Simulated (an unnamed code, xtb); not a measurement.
One start, two levels: H8OSi3 (intended: SMILES O[SiH2][SiH2][SiH3]), force-field geometry of the drawing.

```xyz
12

O     -0.2722     2.4797    -1.6452
Si    -0.3739     1.5432    -0.2108
Si     0.4222    -0.5064    -0.5980
Si     0.2782    -1.7092     1.2767
H     -0.8950     2.0387    -2.2764
H     -1.7767     1.4482     0.2197
H      0.4218     2.1800     0.8489
H     -0.3708    -1.1481    -1.6568
H      1.8283    -0.4158    -1.0182
H      1.0673    -1.0583     2.3329
H      0.7998    -3.0620     1.0322
H     -1.1290    -1.7899     1.6948
```
Charge 0, spin multiplicity 1.

With GFN2-xTB as run in xtb the first stationary point (very flat minimum (lowest mode 13 cm⁻¹; its symmetry is not resolved)) lies 9.67 kcal/mol below the start; the intended bonds are there; point group C1.

Task: What does PBE0/def2-TZVP, restricted as run in the unnamed code give from the same start?

Result: The same connectivity: the first stationary point (minimum) lies 7.09 kcal/mol below the start; the intended bonds are there; point group C1.
Bond lengths (Å): O1–Si2 1.654, O1–H5 0.958, Si2–Si3 2.349, Si2–H6 1.493, Si2–H7 1.484, Si3–Si4 2.342, Si3–H8 1.493, Si3–H9 1.491, Si4–H10 1.488, Si4–H11 1.488, Si4–H12 1.488; angles (°): Si2–O1–H5 117.6, O1–Si2–Si3 113.3, O1–Si2–H6 111.2, O1–Si2–H7 105.4, Si3–Si2–H6 108.0, Si3–Si2–H7 110.3, H6–Si2–H7 108.5, Si2–Si3–Si4 111.3, Si2–Si3–H8 109.3, Si2–Si3–H9 110.5, Si4–Si3–H8 108.7, Si4–Si3–H9 109.4, H8–Si3–H9 107.6, Si3–Si4–H10 110.2 (the first ones only).  Bonds are judged by distance (1.2 times the sum of covalent radii, 1.32 for bridging hydrogen, 1.5 where pieces are held stiffly; atoms across a flat four-ring of two O, N, S or halogen bridges, and doubly bridged s-block atoms, are not joined).
